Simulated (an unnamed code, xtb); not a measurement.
**Ligand exchange: HI + H2O2 → H2O + HOI**

Species: HI (hydrogen iodide), singlet; H2O2 `OO`, singlet; H2O (water) `O`, singlet; HOI `OI`, singlet. The partners trade I for OH: H–I and O–OH bonds give way to H–OH and O–I.

Shapes, held fixed at every level: PBE0-D4/def2-TZVP. Flexible molecules stand in one conformer, not always the lowest. Programs: unnamed code, xtb 6.7.1. The zero-point and thermal change to 298 K, harmonic and unscaled (PBE0-D4/def2-TZVP), is +5.7 kJ/mol.

**What was measured.** Tabulated heats of formation (Active Thermochemical Tables): HI +26.5; H2O2 -135.4; H2O -241.8; HOI -61.3 kJ/mol, which give ΔH(298 K) = -194.2 kJ/mol.

```csv
level,kind,ΔH (kJ/mol),computed − measured,core time (all species)
GFN0-xTB,semi-empirical,-40.9,+153.3,–
BHLYP-D4/def2-TZVPP,global hybrid,-185.2,+8.9,4.4 s
r2SCAN0-D4/def2-TZVPP,global hybrid,-179.9,+14.2,8.2 s
wB97X-V/def2-TZVPP,range-separated hybrid,-175.1,+19.1,10 s
B2PLYP/def2-TZVPP,double hybrid,-185.3,+8.8,7.1 s
MP2/def2-TZVPP,perturbation theory,-193.7,+0.5,–
CCSD/def2-SVP,coupled cluster or CI,-143.5,+50.7,–
CCSD(T)/def2-TZVPP,coupled cluster or CI,-179.3,+14.9,12 s
```

Nearest: MP2/def2-TZVPP (+0.5); farthest: GFN0-xTB (+153.3). 3 of 8 levels lie within 10 kJ/mol. For atoms past krypton def2 sets carry core potentials with scalar relativity. Correlated rows may include outer-core shells of I, which these sets cover unevenly. Core time is wall time times threads, on shared x86 and Arm servers, and rough.

Timing: 38 timed runs behind this, on 1 to 4 threads of various AMD EPYC, Arm Neoverse and Intel Xeon processors (where recorded). Of these: PBE0-D4/def2-TZVP vibrational analysis in the unnamed code (4 runs, 2 to 4 atoms), 0.8 to 5 s each on 2 to 4 threads. The times give a sense of scale. Some hosts were shared, and the unnamed code was a development build.
